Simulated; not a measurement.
Reactions of `C#C[CH](O)[GeH3]`.

Computed with an electronic-structure code on PBE0-D4/def2-TZVP structures; ΔE is electronic, products minus reactants. CCSD(T)/CBS adds triple-zeta CCSD(T) − MP2 to the extrapolated MP2 energy (def2 sets, frozen cores). This one scheme is used for every species. DFT in def2-TZVPP. def2 core potentials past Kr. For Ge, Te outer-core shells are correlated without core-valence functions, which leaves a few kJ/mol of doubt a bond. Scalar relativity is left out up to krypton. Each species was taken in one conformer, which may not be the lowest.

```
                                                             reaction  ωB97M-V (kJ/mol)  CCSD(T)/CBS(def2) (kJ/mol)
                 `C#C[CH](O)[GeH3]` + `NBS` → `NB[S][GeH3]` + `C#CCO`               -68                         -67
         `C#C[CH](O)[GeH3]` + `OC[TeH]` → `[GeH3][O]C[TeH]` + `C#CCO`               -40                         -40
                 `C#C[CH](O)[GeH3]` + H₂ → `O[CH2][GeH3]` + acetylene               -34                         -35
                 `C#C[CH](O)[GeH3]` + `SS` → `C#CSS` + `O[CH2][GeH3]`                19                          19
`C#C[CH](O)[GeH3]` + `N[SiH](F)Cl` → `F[SiH](Cl)[NH][GeH3]` + `C#CCO`               -33                         -33
     `C#C[CH](O)[GeH3]` + acetic acid → `C#CCC(=O)O` + `O[CH2][GeH3]`                20                          20
    `C#C[CH](O)[GeH3]` + `[GeH3][TeH]` → `[GeH3][Te][GeH3]` + `C#CCO`               -91                         -93
                        `C#C[CH](O)[GeH3]` + HCl → `C#CC(O)Cl` + GeH₄                26                          32
      `C#C[CH](O)[GeH3]` + `B1O[SiH2]1` → `[GeH3][SiH]1BO1` + `C#CCO`               -42                         -42
           `C#C[CH](O)[GeH3]` + `NB(O)F` → `NB(F)[O][GeH3]` + `C#CCO`               -60                         -57
```

Largest T1 diagnostic: 0.017, for `B1O[SiH2]1`.

Wall-clock times of runs on species here (2 to 11 atoms): PBE0-D4/def2-TZVPP single point (24 runs), 0.05 to 13 s each; B97M-V/def2-TZVPP single point (20 runs), 0.15 to 13 s each; wB97M-V/def2-TZVPP single point (24 runs), 0.15 to 19 s each; PBE0-D4/def2-TZVP relaxation (24 runs), 0.15 to 86 s each; CCSD(T)/def2-TZVPP single point (24 runs), 0.1 s to 6.2 min each; PBE0-D4/def2-TZVP vibrational analysis (20 runs), 0.15 s to 2.3 min each. They ran on 2 to 4 threads of various AMD EPYC, Arm Neoverse and Intel Xeon processors (where recorded). Some hosts were shared with other jobs. The program was a development build.
